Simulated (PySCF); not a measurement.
**Electron correlation in Hs⁹⁷⁺ (hassium, charge +97)**

[Ne] 3s1, 2S determinant. All numbers are calculated (PySCF 2.14, no relativity, point nucleus, in an uncontracted even-tempered set (16 s from 42 bohr⁻², ratio 2.5; 10 p from 55 bohr⁻², ratio 2.5; 4 d from 200 bohr⁻², ratio 2.7; 4 f from 290 bohr⁻², ratio 2.7)). Frozen: 1s2; 9 electrons correlated; the 17 highest virtual orbitals of each spin left out.

| level | correlation energy (mhartree) |
| --- | --- |
| CCSD | -322.47 |
| (T) | -0.02 |
| CCSD(T) | -322.49 |

Diagnostics: T1 = 1.6e-05, D1 = 0.0001, largest double amplitude 0.001.

A non-relativistic calculation at this Z misses sizeable relativistic shifts.

Cost of the coupled-cluster step: roughly 8 core-seconds, for 9 correlated electrons.

Iterations:

```
CC2 = 0
CCSD nocc = (np.int64(5), np.int64(4)), nmo = (76, 76)
frozen orbitals [[0, 77, 78, 79, 80, 81, 82, 83, 84, 85, 86, 87, 88, 89, 90, 91, 92, 93], [0, 77, 78, 79, 80, 81, 82, 83, 84, 85, 86, 87, 88, 89, 90, 91, 92, 93]]
max_cycle = 100
direct = 0
conv_tol = 1e-08
conv_tol_normt = 1e-06
diis_space = 8
diis_start_cycle = 0
Init t2, MP2 energy = -0.321746469194961
Init E_corr(UCCSD) = -0.321746469194961
cycle = 1  E_corr(UCCSD) = -0.322458627913603  dE = -0.000712158719  norm(t1,t2) = 9.53933e-05
cycle = 2  E_corr(UCCSD) = -0.322469876420654  dE = -1.12485071e-05  norm(t1,t2) = 1.92271e-06
cycle = 3  E_corr(UCCSD) = -0.322470021809886  dE = -1.45389232e-07  norm(t1,t2) = 4.85185e-08
cycle = 4  E_corr(UCCSD) = -0.322470021483587  dE = 3.26298433e-10  norm(t1,t2) = 1.46967e-10
UCCSD converged
E(UCCSD) = -22953.0905411157  E_corr = -0.3224700214835873
UCCSD(T) correction = -2.1376222066905e-05
```

At this charge a non-relativistic calculation is a model, useful for the Z dependence of the correlation energy.
